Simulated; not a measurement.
A nudged elastic band was laid between two geometries of FH + GeH4 (7 atoms, charge 0, multiplicity 1).

All numbers below come from an electronic-structure code, UKS PBE-D4/def2-SVP.

- movable images: 5
- climbing image: yes
- spring: 5.0 eV/Å²
- optimiser: quadratic models (default)
- start path: through a guess of the saddle point
- force threshold: 0.05 eV/Å
- iteration limit: 60
- end points: relaxed

Image 0:

```xyz
7
Properties=species:S:1:pos:R:3
Ge -0.286 -0.160 0.746
H 1.151 0.220 0.267
H -0.712 -1.478 0.066
H -1.255 0.988 0.394
H -0.213 -0.349 2.281
H 0.963 0.413 -1.521
F 0.353 0.366 -2.233
```

Image 6:

```xyz
7
Properties=species:S:1:pos:R:3
Ge -1.026 -0.095 0.600
H 2.819 0.026 -1.406
H -1.096 -1.594 0.217
H -2.424 0.571 0.608
H -0.258 0.144 1.922
H 2.091 0.235 -1.264
F -0.106 0.713 -0.676
```

Which bonds break or form, and what moves?

Bonds broken: Ge1–H2, H6–F7. Bonds formed: Ge1–F7, H2–H6. FH + GeH4 becomes FGeH3 + H2.

Give the energies along the band, and the barrier.

The forces met the threshold. The highest image is number 3 of 0 to 6, 1.31 eV above the first end and 1.65 eV above the last; the last end lies 0.34 eV below the first. Neighbouring images differ by up to 1.4 eV, so the band resolves the path poorly. A vibrational analysis at the climbing image gives one clearly imaginary mode, 990i cm⁻¹: a first-order saddle point. The orbitals stay closed-shell, which can raise the energy where a bond breaks towards radicals; this wasn't checked here.

```json
{"image": "0", "path coordinate (Å)": "0.00", "energy (eV)": "0.00", "Ge1–H2 (Å)": "1.56", "H6–F7 (Å)": "0.94", "Ge1–F7 (Å)": "3.09"}
{"image": "1", "path coordinate (Å)": "1.00", "energy (eV)": "0.04", "Ge1–H2 (Å)": "1.56", "H6–F7 (Å)": "0.94", "Ge1–F7 (Å)": "3.21"}
{"image": "2", "path coordinate (Å)": "2.00", "energy (eV)": "0.18", "Ge1–H2 (Å)": "1.58", "H6–F7 (Å)": "0.95", "Ge1–F7 (Å)": "2.89"}
{"image": "3", "path coordinate (Å)": "3.00", "energy (eV)": "1.31", "Ge1–H2 (Å)": "1.85", "H6–F7 (Å)": "1.17", "Ge1–F7 (Å)": "2.10"}
{"image": "4", "path coordinate (Å)": "4.05", "energy (eV)": "-0.12", "Ge1–H2 (Å)": "2.62", "H6–F7 (Å)": "1.89", "Ge1–F7 (Å)": "1.79"}
{"image": "5", "path coordinate (Å)": "5.10", "energy (eV)": "-0.34", "Ge1–H2 (Å)": "3.63", "H6–F7 (Å)": "2.32", "Ge1–F7 (Å)": "1.77"}
{"image": "6", "path coordinate (Å)": "6.15", "energy (eV)": "-0.34", "Ge1–H2 (Å)": "4.34", "H6–F7 (Å)": "2.32", "Ge1–F7 (Å)": "1.77"}
```

What is the geometry of the highest image?


```xyz
7
Properties=species:S:1:pos:R:3
Ge -0.392 -0.114 0.368
H 1.305 -0.497 -0.258
H -0.712 -1.630 0.271
H -1.709 0.670 0.104
H 0.205 0.330 1.725
H 1.054 0.236 -0.922
F 0.249 1.005 -1.289
```

Run time: 44 s on 2 threads of Intel(R) Xeon(R) Platinum 8559C (Emerald Rapids), with other jobs on the host, peak memory 0.16 GiB.
